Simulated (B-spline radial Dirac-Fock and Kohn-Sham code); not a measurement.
**Atomic plutonium: differential elastic cross section for electrons at 136 keV**

Model: relativistic (Dirac) partial waves in the static field of the Dirac-Fock atom with Furness-McCarthy exchange, without polarisation or absorption potentials. Program: a B-spline atomic structure program.

```tsv
θ (°)	dσ/dΩ (a₀²/sr)	Sherman function
0	1620	0.000
0.5	571	0.000
1	188	0.000
2	35.8	0.000
4	4.62	0.000
8	0.496	0.000
12	0.128	0.001
16	0.0462	0.004
24	0.0109	0.017
32	0.00394	0.037
45	0.00128	0.047
60	0.000562	-0.022
75	0.000322	-0.161
90	0.000211	-0.323
105	0.000151	-0.461
120	0.000115	-0.538
135	9.43e-05	-0.527
150	8.17e-05	-0.421
165	7.51e-05	-0.233
180	7.31e-05	0.000
```

The total elastic cross section is 0.926 a₀², the first transport cross section 0.00446 a₀² and the second, weighted with (3/2) sin²θ, 0.00963 a₀². The mean deflection is ⟨1 − cos θ⟩ = 0.00481, and 0.084 % of the collisions scatter beyond 90°.

Values without a named source are computed, but for edge energies of neutral atoms, which are taken from tables.
